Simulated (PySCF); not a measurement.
Compound: C4H9FSi.
Numbering: `[CH3:1][C@@:2]1([SiH3:3])[CH2:4][C@H:5]1[F:6]`

Cartesian coordinates in Å at the GFN2-xTB level; atoms count from 1:
```
atom  x, y, z in Å
C1    -1.306    0.898    0.196
C2    -0.065    0.050    0.025
Si3    1.399    0.893   -0.825
C4     0.214   -0.968    1.108
C5    -0.266   -1.415   -0.229
F6    -1.540   -1.901   -0.323
H7    -1.103    1.734    0.864
H8    -1.626    1.299   -0.765
H9    -2.126    0.314    0.610
H10    1.808    2.040   -0.013
H11    2.498   -0.070   -0.923
H12    0.986    1.325   -2.160
H13    1.233   -1.191    1.388
H14   -0.490   -1.032    1.925
H15    0.379   -1.968   -0.901
```

NICS is the negative of the GIAO shielding at a point without a nucleus: at the ring centre (0) and 1 Å above and below it (1); zz is the component along the ring normal. Level: GIAO PBE0/pcSseg-1 (PySCF, non-relativistic, gas phase) on the GFN2-xTB geometry, one conformer.

Ring bond lengths (Å), with Mayer bond orders in brackets: C2–C4 1.513 (0.91), C4–C5 1.490 (0.95), C5–C2 1.500 (0.91).

Problem. Give the NICS values of each ring in ppm.

Solution. 
| ring | type | NICS(0) | NICS(1), two faces | NICS(1)zz, two faces | rms pucker (Å) | centre to ring atoms, mean (Å) |
| --- | --- | --- | --- | --- | --- | --- |
| C2–C4–C5 | 3-membered carbocycle; formal bonds all single | -40.0 | -10.0 / -6.2 | -24.6 / -14.6 | 0.00 | 0.87 |

Problem. What can be read from them?

Solution. 
- C2–C4–C5: mean NICS(1)zz -19.6 ppm, shielded. C2, C4, C5 have four or more neighbours, and the NICS criterion for π rings isn't applied. The two faces differ by 10.0 ppm, so no symmetry operation interchanges them. NICS(0) lies 32 ppm below the mean NICS(1).

Problem. How shielded are the nuclei of the rings and their hydrogens (means over atoms taken as equivalent)?

Solution. 
```json
{"atoms": "C2", "environment": "sp3 carbon bound to silicon", "σ isotropic (ppm)": "180.7", "principal values of the symmetric part, first atom (ppm)": "148.3, 176.9, 217.0"}
{"atoms": "C4", "environment": "three-membered-ring carbon", "σ isotropic (ppm)": "169.1", "principal values of the symmetric part, first atom (ppm)": "140.3, 162.2, 204.8"}
{"atoms": "C5", "environment": "sp3 C–F carbon", "σ isotropic (ppm)": "108.1", "principal values of the symmetric part, first atom (ppm)": "54.3, 82.7, 187.5"}
{"atoms": "H13", "environment": "methylene hydrogen", "σ isotropic (ppm)": "31.15", "principal values of the symmetric part, first atom (ppm)": "25.1, 28.2, 40.2"}
{"atoms": "H14", "environment": "methylene hydrogen", "σ isotropic (ppm)": "31.11", "principal values of the symmetric part, first atom (ppm)": "25.5, 29.1, 38.7"}
{"atoms": "H15", "environment": "methine hydrogen", "σ isotropic (ppm)": "27.22", "principal values of the symmetric part, first atom (ppm)": "21.2, 28.1, 32.3"}
```

Hardware: an Arm Neoverse N1 with one thread, no GPU, shared host with 64 logical CPUs at a one-minute load of 57. Cost: 30 s of wall time, 0.72 GiB resident at most. This is the whole shielding run at PBE0/pcSseg-1, SCF included.
